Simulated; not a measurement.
Cartesian coordinates in Å:
```
C 2.249 1.753 0.987
N 1.513 0.514 1.042
C 2.350 -0.654 1.145
Sn -0.293 0.390 0.182
O -1.262 2.036 0.680
N -0.332 0.318 -1.824
C -1.497 0.819 -2.515
C 0.896 0.563 -2.542
N -1.101 -1.300 0.900
C -1.330 -1.418 2.318
C -2.049 -2.035 0.100
H 2.943 1.804 0.132
H 2.849 1.883 1.898
H 1.567 2.603 0.919
H 1.741 -1.561 1.174
H 3.063 -0.750 0.309
H 2.943 -0.622 2.070
H -1.440 2.097 1.622
H -1.596 0.324 -3.491
H -1.461 1.904 -2.696
H -2.408 0.612 -1.948
H 1.757 0.192 -1.978
H 1.070 1.630 -2.757
H 0.884 0.034 -3.505
H -0.565 -0.872 2.878
H -1.270 -2.471 2.627
H -2.318 -1.044 2.634
H -1.816 -1.925 -0.962
H -3.092 -1.718 0.259
H -1.997 -3.106 0.340
```

Total charge 0; spin multiplicity 1. Sn takes the def2 core potential.

**Question.** List the CAM-B3LYP/def2-TZVPP orbital energies in eV. (An estimate is asked.)

**Answer.** The calculation gave: Occupied: -521.86, -391.07, -391.06, -391.05, -279.29, -279.27, -279.21, -279.21, -279.20, -279.17, -140.71, -95.65, -95.62, -95.61, -30.43, -30.10, -30.07, -29.78, -29.76, -27.85, -26.48, -26.17, -26.14, -21.38, -21.33, -21.30, -19.13, -18.45, -18.41, -16.17, -14.80, -14.63, -14.44, -14.11, -14.01, -13.92, -13.87, -13.81, -13.78, -12.38, -12.36, -12.30, -12.24, -11.79, -11.75, -11.69, -10.83, -10.53, -10.30, -9.80, -7.80, -7.57, -7.34. Lowest empty: 0.63, 1.73, 1.89, 2.11, 2.14, 2.86, 3.11, 3.32.
